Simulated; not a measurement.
Cost and result up the ladder for Au(CO)Br (AuCBrO) (4 atoms). Total charge 0; singlet. Geometry: r2SCAN-D4/def2-SVP.

```csv
atom,x (Å),y (Å),z (Å)
Au1,0.000,0.124,0.628
C2,0.000,-0.242,-1.233
O3,0.000,-0.463,-2.352
Br4,0.000,0.582,2.957
```

The program on 4 threads of Arm Neoverse N1 on a shared host. Times are rough, and most runs start from the orbitals of an earlier one. ωB97M-V/def2-TZVP serves as the yardstick here, not as an exact answer. Differences are given only for rows in sets of like size (and for xTB, whose basis is part of the method), since another set adds its own error. Binding counts from free atoms at the same level (Au doublet, C triplet, O triplet, Br doublet; other spins of the atoms weren't run), without zero-point energy or a counterpoise term.

In the def2 sets Au takes a core potential; there is no spin–orbit coupling. B3LYP takes the VWN-RPA correlation. Correlated methods freeze 11 core orbitals; core or outer-core shells of Au, Br are correlated, in sets that lack core-valence functions.

Correlated methods converge slowly with the basis.

| level | functions | wall time | binding energy per atom (eV) | difference from ωB97M-V/def2-TZVP (eV) |
| --- | --- | --- | --- | --- |
| PBE-D4/def2-SVP | 92 | 1.1 s | 4.23 | – |
| PBE0-D4/def2-SVP | 92 | 1.8 s | 3.97 | – |
| PBE-D4/def2-TZVP | 150 | 1.8 s | 4.21 | 0.27 |
| MP2/def2-TZVP | 150 | 2.4 s | 4.19 | 0.24 |
| PBE0-D4/def2-TZVP | 150 | 2.8 s | 3.98 | 0.03 |
| B3LYP-D4/def2-TZVP | 150 | 2.8 s | 3.89 | -0.05 |
| PBE-D4/def2-TZVPD | 177 | 3 s | 4.22 | 0.27 |
| PBE0-D4/def2-TZVPD | 177 | 4 s | 3.98 | 0.04 |
| r2SCAN-D4/def2-TZVP (with forces) | 150 | 4.9 s | 4.07 | 0.13 |
| r2SCAN0-D4/def2-TZVP | 150 | 5.5 s | 3.86 | -0.09 |
| r2SCAN-D4/def2-TZVPD | 177 | 6 s | 4.08 | 0.13 |
| B97M-V/def2-TZVP | 150 | 8 s | 3.94 | -0.01 |
| ωB97M-V/def2-TZVP | 150 | 8.5 s | 3.95 | 0.00 |
| CCSD(T)/def2-TZVPP | 166 | 42 s | 3.90 | -0.05 |
